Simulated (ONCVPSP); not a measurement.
**boron (B): excitation energies, all-electron against ONCV**

B, optimised norm-conserving Vanderbilt (ONCV), made with ONCVPSP 4.0.1 (PBE, scalar-relativistic). Core [He], reference 2s2 2p1. Waves: 2s: rc 1.65 bohr, ncon 3, nbas 7, qcut 4.9 1/bohr, local; 2p: rc 2.95 bohr, ncon 4, nbas 9, qcut 3.8 1/bohr, 3 projectors, debl 1.7 Ha; d scattering state at 0.15 Ha: rc 2.55 bohr, ncon 4, nbas 7, qcut 3.6 1/bohr, 1 projector. Local part: the s channel. Core correction: Teter function, fcfact 4, rcfact 1.45.

Energies are relative to the spin-unpolarised reference configuration 2s2 2p1; without spin polarisation the order of configurations can differ from experiment.

```csv
valence configuration,charge,ΔE all-electron (eV),error AE − PS (meV)
2s2 2p0,+1,8.219,+124
2s1 2p0,+2,33.642,+386
2s2 2p0.5,+0.5,2.887,+19
2s1 2p2,0,5.851,-27
```

Levels in the configuration 2s1 2p0:

```csv
level,all-electron (eV),pseudo (eV)
2s,-31.475,-31.147
```

Time and hardware: the ONCVPSP run behind this took 2.6 s on one thread (processor not recorded).
